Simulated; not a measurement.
Reaction (ligand exchange at a B–C bond): `C=CCB(F)F` + NH₃ → `NB(F)F` + `C=CC`

Calculated with an electronic-structure code (gas phase, PBE0-D4/def2-TZVP geometries, no zero-point term in ΔE). CCSD(T)/CBS is the MP2 limit (def2-TZVPP, def2-QZVPP) plus CCSD(T) − MP2 in def2-TZVPP, frozen cores. This one scheme is used for every species. Functionals use def2-TZVPP. Each species was taken in one conformer, which may not be the lowest.

`C=CCB(F)F`:

```xyz
11

C    -1.428    1.235   -0.191
C    -0.358    0.709    0.388
C     0.066   -0.717    0.259
B     1.497   -0.929   -0.335
F     1.855   -2.087   -0.863
F     2.422    0.013   -0.309
H    -2.092    0.637   -0.808
H    -1.677    2.282   -0.071
H     0.282    1.347    0.993
H     0.093   -1.190    1.254
H    -0.659   -1.299   -0.318
```

NH₃:

```xyz
4

N    -0.189    0.081    0.193
H    -0.104    0.756   -0.557
H     0.734   -0.034    0.595
H    -0.441   -0.803   -0.230
```

`NB(F)F`:

Z-matrix (Å, degrees):
```
N
B 1 1.392
H 1 1.003 2 122.4
H 1 1.003 2 122.4 3 -180.0
F 2 1.330 1 121.2 3 180.0
F 2 1.330 1 121.2 3 -0.0
```

`C=CC`:

Z-matrix (Å, degrees):
```
C
C 1 1.490
H 1 1.095 2 111.0
H 1 1.095 2 111.0 3 118.3
H 1 1.092 2 111.5 3 -120.8
C 2 1.325 1 125.1 3 120.8
H 2 1.088 1 116.2 3 -59.2
H 6 1.084 2 121.6 1 -180.0
H 6 1.086 2 121.4 1 0.0
```

| level | ΔE (kJ/mol) |
| --- | --- |
| ωB97X-V | -105.4 |
| CCSD/def2-SVP | -118.5 |

What does CCSD(T)/CBS give? (An estimate is asked.)

The calculation gave: -103.7 kJ/mol. The listed levels differ from it by -1.7, -14.8 kJ/mol.

Largest T1 diagnostic among the species: 0.012.

Leaving LDA and LC-ωPBE aside and taking each functional with its dispersion term where it has one, the values, not all of them listed here, spread over 11.6 kJ/mol, from BHLYP-D4 to revPBE-D4. LDA lies −4.3 kJ/mol from PBE without D4. The D4 term adds +3.3 kJ/mol with B3LYP and +2.1 kJ/mol with PBE0; it sums over pairs of atoms, weighted by their polarisabilities, and B3LYP, whose exchange is more repulsive, gets the larger term. In def2-TZVPP, CCSD(T) changes the Hartree–Fock value by +14.6 kJ/mol (the triples alone add +2.1 kJ/mol) and MP2 changes it by +13.5 kJ/mol.

B3LYP here is the variant with VWN-RPA as its local correlation; programs differ in this.

CCSD(T)/CBS has its own doubt, a few kJ/mol and more with outer-core shells, so smaller differences from it don't rank the levels.

Wall-clock times of runs on species here (4 to 11 atoms): revPBE-D4/def2-TZVPP single point (4 runs), 0.56 to 1.4 s each on 2 to 4 threads; CCSD(T)/def2-SVP single point (4 runs), 0.51 to 3.1 s each on 2 to 4 threads; BHLYP-D4/def2-TZVPP single point (4 runs), 0.97 to 2.7 s each on 2 to 4 threads; CCSD(T)/def2-QZVPP single point, 10 s on 2 threads; CCSD(T)/def2-TZVPP single point (4 runs), 1.6 to 83 s each on 2 to 4 threads; PBE0-D4/def2-TZVP vibrational analysis (4 runs), 7.5 to 80 s each on 2 to 4 threads. They ran on AMD EPYC 7R13 or AMD EPYC 9R45 (where recorded). Some hosts were shared, so the times are rough. The program was a development build.
